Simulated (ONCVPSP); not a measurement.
**Building the ONCV potential for chromium (PBE, scalar-relativistic).**

ONCVPSP 4.0.1 input, shortened (lines: element, Z, core and valence counts, functional; n l f; lmax; l rc ep ncon nbas qcut; lloc lpopt rc5 dvloc0; l nproj debl; icmod fcfact rcfact), PBE, scalar-relativistic:

```
  Cr 24.00    5    3        4      upf
    1    0    2.00
    2    0    2.00
    2    1    6.00
    3    0    2.00
    3    1    6.00
    3    2    5.00
    4    0    0.50
    4    1    0.50
    2
    0    1.95    0.00    4    7    3.30
    1    3.40    0.00    4    8    2.00
    2    2.00    0.00    4    9    8.60
    4    4    1.70    1.00
    0    2    3.00
    1    2    2.20
    2    1    3.80
    2    0.20    0.70
```

All-electron outer shells of the reference configuration (PBE, scalar-relativistic, ld1.x):

```tsv
shell	level (eV)	outermost node (bohr)	outermost maximum (bohr)
3s	-74.72	0.36	0.78
3p	-46.18	0.33	0.80
4s	-4.51	1.12	2.71
3d	-3.62	–	0.84
4p	-1.39	1.25	3.85
```

**Question.** Does the generator finish with these settings?

**Answer.** No. ONCVPSP 4.0.1 stopped with "optimize: ERROR ps0norm > uunorm, code will stop": the continuity conditions at rc already need more norm inside rc than the all-electron wave has, so norm conservation cannot be met. It happened in the s channel.

The ONCVPSP run behind this lasted 0.33 s of wall time on one thread (processor not recorded).
